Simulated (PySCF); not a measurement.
# Finite-field polarisability of Ne⁺ (neon, charge +1)

[He] 2s2 2p5, 2P determinant. All numbers are calculated (PySCF 2.14, the non-relativistic Hamiltonian (point nucleus), in dyall-av3z). Frozen: 1s2. Energy changes in a uniform field (μhartree):

| axis | F (au) | HF | MP2 | CCSD | CCSD(T) |
| --- | --- | --- | --- | --- | --- |
| x | 0.012 | -92.494 | -95.999 | -95.710 | -96.031 |
| x | 0.024 | -369.997 | -384.022 | -382.865 | -384.153 |
| y | 0.013 | -99.757 | -105.073 | -104.864 | -105.366 |
| y | 0.026 | -399.104 | -420.382 | -419.545 | -421.556 |

By symmetry the remaining axis equals y.

Q: Derive α along x at CCSD(T) from the two fields.

A: With ΔE = −αF²/2 − γF⁴/24, α = −(16 ΔE(F) − ΔE(2F))/(6F²) = 1.334 bohr³.

Q: And the mean polarisability at each level?

A: The components xx, yy, zz at CCSD(T) are 1.334, 1.247, 1.247, the third axis being equal by symmetry to one of the two computed. Means: HF 1.215, MP2 1.273, CCSD 1.270, CCSD(T) 1.276 bohr³.
